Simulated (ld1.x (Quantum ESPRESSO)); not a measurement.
PBE PAW dataset for S (Z = 16), scalar-relativistic all-electron reference.

* Element: S (Z = 16)
* Generator: ld1.x (Quantum ESPRESSO) 7.5
* Type: PAW
* Functional: PBE
* Relativity: scalar-relativistic
* Frozen core: [Ne]
* Valence charge: 6
* Reference configuration: 3s2 3p4
* Partial waves: 3s (bound): rcut 1.00, rcutus 1.10 bohr; 3s channel at -0.95 Ry: rcut 1.00, rcutus 1.10 bohr; 3p (bound): rcut 1.05, rcutus 1.45 bohr; 3p channel at 3.65 Ry: rcut 1.05, rcutus 1.45 bohr; 3d channel at -0.2 Ry: rcut 1.05, rcutus 1.45 bohr; 3d channel at 1.45 Ry: rcut 1.05, rcutus 1.45 bohr
* Local potential: all-electron potential smoothed inside 1.10 bohr (lloc = -1)
* Core correction: Bessel-smoothed model core inside 0.75 bohr
* Augmentation charge: PSQ, radius 1.10 bohr

All-electron outer shells of the reference configuration (PBE, scalar-relativistic, ld1.x):

```csv
shell,level (eV),outermost node (bohr),outermost maximum (bohr)
2s,-211.71,0.13,0.39
2p,-156.51,–,0.33
3s,-17.26,0.60,1.40
3p,-7.01,0.58,1.61
```

(1) Does this generation succeed?

Answers

(1) No. ld1.x (Quantum ESPRESSO) 7.5 stopped with "find_q: problem finding q": no Bessel wave vectors were found for the pseudised augmentation function at its matching radius.

Cost: the run behind this lasted 0.1 s of wall time on one thread (processor not recorded).
